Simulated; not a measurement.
Reactions of `NC[SiH2]F`.

Computed with an electronic-structure code on PBE0-D4/def2-TZVP structures; ΔE is electronic, products minus reactants. CCSD(T)/CBS is the MP2 limit (def2-TZVPP, def2-QZVPP) plus CCSD(T) − MP2 in def2-TZVPP, frozen cores. This one scheme is used for every species. For Ga, Ge outer-core shells are correlated without core-valence functions, which leaves a few kJ/mol of doubt a bond. Scalar relativity is left out up to krypton. Each species was taken in one conformer, which may not be the lowest.

Problem. Order these by ΔE at CCSD(T)/CBS, lowest first. (An estimate is asked.)
A. `NC[SiH2]F` + `[OH][GeH3]` → `F[SiH2][O][GeH3]` + CH₃NH₂
B. `NC[SiH2]F` + `COBF` → `COB(F)[SiH2]F` + CH₃NH₂
C. `NC[SiH2]F` + `CBO` → `CBO[SiH2]F` + CH₃NH₂
D. `NC[SiH2]F` + `[SiH3][GaH2]` → `N[CH2][GaH][SiH3]` + `F[SiH3]`
E. `NC[SiH2]F` + NH₃ → `NC[SiH2]N` + H–F
F. `NC[SiH2]F` + `[SiH3]S` → `NC[SiH2]S[SiH3]` + H–F

Solution. A (-33.1 kcal/mol), C (-26.8 kcal/mol), D (+2.1 kcal/mol), B (+6.0 kcal/mol), F (+15.3 kcal/mol), E (+20.3 kcal/mol).

Largest T1 diagnostic: 0.013, for `[SiH3][GaH2]`.

Wall-clock times of runs on species here: PBE0-D4/def2-TZVP vibrational analysis (11 runs), 1.2 s to 2.5 min each. They ran on 2 to 4 threads of various AMD EPYC, Arm Neoverse and Intel Xeon processors (where recorded). Some shared hosts; development build.
